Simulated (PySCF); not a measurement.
## Computed spin Hamiltonian

Species: C7H9F (charge +1 and doublet state).
Z-matrix (Å and degrees, GFN2-xTB geometry), rows numbered from 1:
```
C 
C   1  1.3690
C   2  1.4481  1  122.07
C   3  1.3486  2  125.54  1   -13.30
C   2  1.4639  1  120.43  3  -179.65
C   5  1.3533  2  120.84  1   140.83
C   5  1.5005  2  120.18  1   -37.88
F   7  1.3587  5  113.04  2    -9.65
H   1  1.0775  2  121.44  3    -1.26
H   1  1.0778  2  122.30  3   177.80
H   3  1.0822  2  115.81  1   165.86
H   4  1.0781  3  120.45  2   177.17
H   4  1.0778  3  123.48  2    -3.25
H   6  1.0772  5  122.10  2    -0.65
H   6  1.0781  5  121.19  2  -176.93
H   7  1.0993  5  109.95  2  -129.41
H   7  1.1011  5  111.50  2   111.15
```

The hyperfine couplings belong to this conformer and change with its torsions.

Identity: `C=C([CH][CH2+])C(=C)CF` [radical] (charge +1).

Level of theory: PySCF 2.14.0, UKS B3LYP, pcH-1 on C F H, non-relativistic, mean-field spin-orbit, GIAO. Geometry: GFN2-xTB, one conformer, isolated ion. Couplings are sensitive to structure, and on GFN2-xTB geometries they can be far from those on DFT ones, by a factor of two or more for some ions and for spin on atoms past the first row. The frame is twisted about the C2–C5 bond at this geometry (dihedral C1–C2–C5–C7 = -38°); couplings at other torsion angles weren't computed. The SCF solution wasn't tested for stability.

```json
{
 "g1, g2, g3": "2.00210, 2.00254, 2.00331",
 "g_iso": "2.00265",
 "Form of g": "rhombic: the two nearest values differ by 36 % of g3 − g1",
 "⟨S²⟩": "0.7674 (exact 0.7500)",
 "α and β electrons": "30, 29",
 "HOMO–LUMO gap, α and β orbitals": "4.70, 2.12 eV",
 "Basis functions": "290"
}
```

Isotropic coupling and dipolar principal values T1 to T3, in G; ρ(0) is the spin density at the nucleus (MHz turned into gauss with g_iso; 10 G = 1 mT):

```csv
atom,isotope,a_iso,T1,T2,T3,Mulliken spin population,ρ(0) (bohr⁻³)
C1,13C,13.4,-15.2,-15.1,30.2,0.52,0.0333
C2,13C,-4.0,-2.4,-1.0,3.4,0.02,-0.0099
C3,13C,-1.7,-1.1,-1.0,2.1,0.02,-0.0042
C4,13C,6.0,-7.3,-7.0,14.2,0.25,0.0149
C5,13C,-3.2,-0.8,-0.6,1.4,-0.01,-0.0080
C6,13C,5.9,-7.5,-7.4,14.9,0.26,0.0147
C7,13C,-0.3,-0.5,-0.2,0.7,0.00,-0.0006
F8,19F,9.4,-6.2,-5.0,11.2,0.01,0.0062
H9,1H,-12.0,-6.5,-1.2,7.7,-0.02,-0.0076
H10,1H,-12.3,-7.0,-1.0,8.0,-0.02,-0.0077
H11,1H,-1.1,-1.2,-0.4,1.6,0.00,-0.0007
H12,1H,-5.9,-3.5,-0.6,4.2,-0.01,-0.0037
H13,1H,-5.4,-2.2,-1.0,3.2,-0.01,-0.0034
H14,1H,-5.9,-3.0,-0.7,3.6,-0.01,-0.0037
H15,1H,-6.0,-3.6,-0.6,4.1,-0.01,-0.0038
H16,1H,3.8,-0.7,0.0,0.7,0.00,0.0024
H17,1H,4.5,-0.7,-0.3,1.0,0.00,0.0028
```

The Mulliken spin populations are largest on C1 (+0.52), C6 (+0.26) and C4 (+0.25). Three atoms exceed +0.15. The angles at C1 add up to 360.0°, so it is planar.

The SMILES `C=C([CH][CH2+])C(=C)CF` draws the unpaired electron on C3, whose computed spin population is only +0.02.

Axes: g3 points within 4° of the C1–C2 bond.

Under fast tumbling the dipolar parts average out, and these isotropic splittings remain (the largest six): 1 × 1H (H10, I = 1/2, 2 lines) with 1.23 mT, 1 × 1H (H9, I = 1/2, 2 lines) with 1.20 mT, 1 × 19F (F8, I = 1/2, 2 lines) with 0.94 mT, 1 × 1H (H15, I = 1/2, 2 lines) with 0.60 mT, 1 × 1H (H14, I = 1/2, 2 lines) with 0.59 mT and 1 × 1H (H12, I = 1/2, 2 lines) with 0.59 mT.

Nuclei that the bonding pattern makes equivalent are averaged, as if the motion that swaps them (rotation, inversion, ring flip) were fast. H12 and H13 aren't averaged: C4 is flat or nearly so (angle sum 360°), and its turn about the short C4–C3 bond (1.35 Å) is taken as slow.

The 13C coupling of C1 (37.5 MHz) shows only in satellite lines or after enrichment, since that isotope makes up about 1.07 % of natural carbon.

β density exceeds α density at some nuclei, such as C2 (-0.0099), C5 (-0.0080) and H10 (-0.0077), spin density in bohr⁻³. In a single determinant that takes different orbitals for the two spins, that is spin polarisation.

The run took 67 s (with the writing of density and orbital grids) on an Arm Neoverse V2 with one thread, no GPU, shared host with 96 logical CPUs at a one-minute load of 36, and the process peaked at 0.97 GiB of memory.
